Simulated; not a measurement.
Values are calculated unless marked as measured or tabulated.
Th LXXI, 20 electrons, occupied as [Ar] 3d2.

Level of theory: Dirac Kohn-Sham, PBE, spin-unpolarised, spherical densities, point nucleus; open shells are shared between the two j in proportion to 2j + 1 (a radial shooting solver on a logarithmic mesh with Libxc functionals).

Energy parts (eV):
| part | energy |
|---|---|
| total | -569809.54 |
| kinetic | 717954.89 |
| electron-nucleus | -1341407.70 |
| Hartree | 60427.63 |
| exchange-correlation | -6784.36 |

Orbitals (lengths in bohr, moments of r in powers of bohr; <r^-3> diverges for s and p1/2; r(90%) holds 90 % of the orbital's charge):
orbital  occ.  eigenvalue (eV)  <1/r>  <r^-3>  r(90%)
1s1/2       2        -115506.5  118.3       -  0.0260
2s1/2       2        -25877.76  29.97       -  0.0915
2p1/2       2        -25182.80  29.80       -  0.0795
2p3/2       4        -21701.81  22.38   33150  0.0922
3s1/2       2        -10002.11  11.57       -   0.212
3p1/2       2        -9730.397  11.46       -   0.203
3p3/2       4        -8825.348  9.449    9365   0.223
3d3/2     0.8        -8461.676  9.309    1698   0.196
3d5/2     1.2        -8264.947  8.894    1326   0.202
4s1/2       0        -5203.498  5.892       -   0.390
4p1/2       0        -5085.166  5.832       -   0.384
4p3/2       0        -4739.129  5.067    3712   0.411

The highest occupied level is 3d5/2 at -8264.9 eV. The density falls to 0.001 e/bohr^3 at r = 0.48 bohr. Summed over all electrons, <r^2> = 0.2646 bohr^2, which gives a Langevin (diamagnetic) susceptibility term of -0.21 x 10^-6 cm^3/mol. For comparison, the ionisation energy in NIST's Atomic Spectra Database is 8550 eV (theoretical). In exact Kohn-Sham theory the highest level is minus the ionisation energy, but local and semilocal functionals leave it too shallow, through self-interaction and a potential that decays too fast; potentials with the right tail come closer.

Beside tabulated values, note that spin-unpolarised runs miss the spin-polarisation part of the exchange energy of open shells.

The calculation behind this took 0.07 s on one thread (processor not recorded).
